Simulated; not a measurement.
`C#C[SiH2][CH](F)[AlH2]` + PH₃ → `C#C[SiH2]P` + `F[CH2][AlH2]`  (ligand exchange at the Si–C bond)

Isolated molecules relaxed with PBE0-D4/def2-TZVP; ΔE leaves out vibrations. CBS: MP2 limit from def2 TZ/QZ plus the TZ coupled-cluster correction, frozen cores. This one scheme is used for every species. Functionals use def2-TZVPP. B3LYP here is the variant with VWN-RPA as its local correlation; programs differ in this. Each species was taken in one conformer, which may not be the lowest.

| level | ΔE (kJ/mol) | difference from CCSD(T)/CBS |
| --- | --- | --- |
| PBE-D4 | -2.0 | 3.2 |
| r2SCAN-D4 | 0.3 | 5.5 |
| PBE0-D4 | -2.9 | 2.3 |
| B3LYP-D4 | -8.1 | -2.9 |
| ωB97X-V | -1.9 | 3.3 |
| B2PLYP | -12.8 | -7.6 |
| r2SCAN | -1.2 | 4.0 |
| PBE0 | -8.2 | -3.0 |
| SCS-MP2/def2-TZVPP | -7.4 | -2.2 |
| CCSD/def2-TZVPP | -7.3 | -2.1 |
| CCSD(T)/def2-TZVPP | -3.4 | 1.8 |
| HF/def2-QZVPP | -25.2 | -20.0 |
| MP2/def2-QZVPP | -5.9 | -0.7 |
| SCS-MP2/def2-QZVPP | -8.8 | -3.6 |
| MP2/CBS(def2) | -6.6 | -1.4 |
| CCSD/CBS(def2) | -9.1 | -3.9 |
| CCSD(T)/CBS | -5.2 | 0 |

Largest T1 diagnostic among the species: 0.014.

The D4 term adds +9.8 kJ/mol with B3LYP and +5.2 kJ/mol with PBE0; it sums over pairs of atoms, weighted by their polarisabilities, and B3LYP, whose exchange is more repulsive, gets the larger term. In def2-TZVPP, CCSD(T) changes the Hartree–Fock value by +21.6 kJ/mol (the triples alone add +3.9 kJ/mol) and MP2 changes it by +20.2 kJ/mol.

CCSD(T)/CBS has its own doubt, a few kJ/mol and more with outer-core shells, so smaller differences from it don't rank the levels.

Wall-clock times of runs on species here (4 to 12 atoms): PBE-D4/def2-TZVPP single point (4 runs), 0.7 to 3.6 s each; r2SCAN-D4/def2-TZVPP single point (4 runs), 1.6 to 7 s each; PBE0-D4/def2-TZVP relaxation (4 runs), 2.5 to 58 s each; CCSD(T)/def2-TZVPP single point (4 runs), 1 s to 5 min each. They ran on 2 to 4 threads of Arm Neoverse V1 (where recorded). Some hosts were shared, and the program was a development build.
